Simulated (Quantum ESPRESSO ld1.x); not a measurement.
ld1.x (Quantum ESPRESSO 7.5) input

```
 &input
    zed=67.0,
    iswitch=1,
    rel=1,
    dft='PBE',
    config='[Kr] 4d10 4f9 5s2 5p4',
    verbosity='high',
    prefix='ld1',
    max_out_wfc=37,
    file_charge='ld1.rho',
 /
```

Standard output:

```
     Program LD1 v.7.5 starts

     --------------------------- All-electron run ----------------------------

     scalar relativistic calculation

     atomic number is 67.00
     dft =PBE   lsd =0 sic =0 latt =0  beta=0.20 tr2=1.0E-14
     Exchange-correlation= PBE
                           (   1   4   3   4   0   0   0)
     mesh =2103 r(mesh) = 100.61561 a.u. xmin = -8.00 dx = 0.00800
     1 Ry =  13.60569312 eV, c = 137.03599908

     n l     nl                  e(Ry)          e(Ha)          e(eV)
     1 0     1S 1( 2.00)   -4085.927463420   -2042.963731710 -55591.8751901
     2 0     2S 1( 2.00)    -689.012592634    -344.506296317  -9374.4938933
     2 1     2P 1( 6.00)    -611.110171735    -305.555085868  -8314.5774610
     3 0     3S 1( 2.00)    -159.139527732     -79.569763866  -2165.2035781
     3 1     3P 1( 6.00)    -135.338364099     -67.669182049  -1841.3722497
     4 0     4S 1( 2.00)     -36.768141895     -18.384070948   -500.2560553
     4 1     4P 1( 6.00)     -28.914504427     -14.457252213   -393.4018740
     3 2     3D 1(10.00)    -105.157988604     -52.578994302  -1430.7473224
     4 2     4D 1(10.00)     -18.301875823      -9.150937911   -249.0097060
     4 3     4F 1( 9.00)      -6.636343006      -3.318171503    -90.2920464
     5 0     5S 1( 2.00)      -9.536308725      -4.768154362   -129.7480900
     5 1     5P 1( 4.00)      -7.457784608      -3.728892304   -101.4683288

     final scf error:  9.1E-15 reached in  33 iterations

     Etot =  -25213.536546 Ry,  -12606.768273 Ha, -343047.640785 eV

     Ekin =   27273.551766 Ry,   13636.775883 Ha,  371075.575708 eV
     Encl =  -61393.579387 Ry,  -30696.789693 Ha, -835302.200856 eV
     Eh   =    9440.638605 Ry,    4720.319303 Ha,  128446.431751 eV
     Exc  =    -534.147531 Ry,    -267.073765 Ha,   -7267.447388 eV

     normalization and overlap integrals

     s(1S/1S) =  1.000000  <r> =   0.0207  <r2> =    0.0006  r(max) =   0.0131
     s(1S/2S) = -0.025464
     s(1S/3S) = -0.011079
     s(1S/4S) = -0.005358
     s(1S/5S) = -0.002319
     s(2S/2S) =  1.000000  <r> =   0.0881  <r2> =    0.0092  r(max) =   0.0745
     s(2S/3S) = -0.006992
     s(2S/4S) = -0.003233
     s(2S/5S) = -0.001386
     s(2P/2P) =  1.000000  <r> =   0.0781  <r2> =    0.0074  r(max) =   0.0605
     s(2P/3P) = -0.005601
     s(2P/4P) = -0.002449
     s(2P/5P) = -0.000984
     s(3S/3S) =  1.000000  <r> =   0.2298  <r2> =    0.0604  r(max) =   0.2108
     s(3S/4S) = -0.002299
     s(3S/5S) = -0.000955
     s(3P/3P) =  1.000000  <r> =   0.2289  <r2> =    0.0607  r(max) =   0.2075
     s(3P/4P) = -0.001955
     s(3P/5P) = -0.000761
     s(4S/4S) =  1.000000  <r> =   0.5176  <r2> =    0.3024  r(max) =   0.4845
     s(4S/5S) = -0.000652
     s(4P/4P) =  1.000000  <r> =   0.5481  <r2> =    0.3416  r(max) =   0.5042
     s(4P/5P) = -0.000525
     s(3D/3D) =  1.000000  <r> =   0.2079  <r2> =    0.0507  r(max) =   0.1699
     s(3D/4D) = -0.001411
     s(4D/4D) =  1.000000  <r> =   0.5912  <r2> =    0.4050  r(max) =   0.5206
     s(4F/4F) =  1.000000  <r> =   0.7236  <r2> =    0.6507  r(max) =   0.5124
     s(5S/5S) =  1.000000  <r> =   1.1940  <r2> =    1.5924  r(max) =   1.0956
     s(5P/5P) =  1.000000  <r> =   1.3434  <r2> =    2.0221  r(max) =   1.2254

     ------------------------ End of All-electron run ------------------------
```

Run on one thread of a shared host, so times are rough (Intel(R) Xeon(R) Processor @ 2.60GHz): 0.6 s of CPU time, 1.5 s wall, 33 iterations on 2103 mesh points.
